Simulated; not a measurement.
All-electron atom: Lu XXX in [Ar] 3d10 4s1 4p6 4d6 5d1 (not the ground configuration).

Method: Dirac Kohn-Sham, PBE, spin-unpolarised, spherical densities, point nucleus; open shells fill j = l - 1/2 first; computed with a radial shooting solver on a logarithmic mesh with Libxc functionals.

Energy parts (eV):
part                      energy
total                 -384622.77
kinetic                430188.28
electron-nucleus      -909826.11
Hartree                102055.89
exchange-correlation    -7040.82

Orbitals (lengths in bohr, moments of r in powers of bohr):
orbital  occ.  eigenvalue (eV)  <1/r>       <r^4>      <r^2>  small-component weight
1s1/2       2        -64244.42  82.25   7.069e-07  0.0005120                7.12e-02
2s1/2       2        -11826.96  19.89   0.0001075   0.007859                1.60e-02
2p1/2       2        -11335.95  19.86  0.00006533   0.005642                1.61e-02
2p3/2       4        -10218.55  16.96  0.00009202   0.006851                1.46e-02
3s1/2       2        -3503.096  7.341    0.003902    0.05094                5.28e-03
3p1/2       2        -3288.150  7.253    0.003459    0.04688                5.22e-03
3p3/2       4        -3046.428  6.513    0.004424    0.05330                4.82e-03
3d3/2       4        -2684.673  6.393    0.003017    0.04149                4.69e-03
3d5/2       6        -2631.845  6.216    0.003250    0.04324                4.58e-03
4s1/2       1        -1445.010  3.358     0.06741     0.2195                2.06e-03
4p1/2       2        -1354.703  3.279     0.06929     0.2206                1.99e-03
4p3/2       4        -1285.466  3.037     0.08373     0.2431                1.87e-03
4d3/2       4        -1137.456  2.904     0.08523     0.2403                1.74e-03
4d5/2       2        -1122.965  2.848     0.08975     0.2469                1.71e-03
4f5/2       0        -946.4978  2.634     0.07687     0.2199                1.47e-03
4f7/2       0        -942.8067  2.615     0.07842     0.2223                1.46e-03
5s1/2       0        -772.8377  1.836      0.6535     0.6981                9.85e-04
5p1/2       0        -732.1795  1.789      0.7077     0.7236                9.52e-04
5p3/2       0        -705.4969  1.691      0.8186     0.7794                9.09e-04
5d3/2       1        -639.3931  1.614      0.9324     0.8246                8.47e-04
5d5/2       0        -633.6937  1.591      0.9681     0.8406                8.36e-04
6d3/2       0        -415.2239  1.052       5.528      2.037                5.21e-04
6d5/2       0        -412.2473  1.040       5.692      2.067                5.16e-04

The highest occupied level is 5d3/2 at -639.39 eV. The configuration is held as typed, so some empty levels lie below it. The density falls to 0.001 e/bohr^3 at r = 1.64 bohr.

Cost: the run behind this took 0.14 s of wall time on one thread of Intel Xeon Platinum 8375C. The host was shared with other jobs.
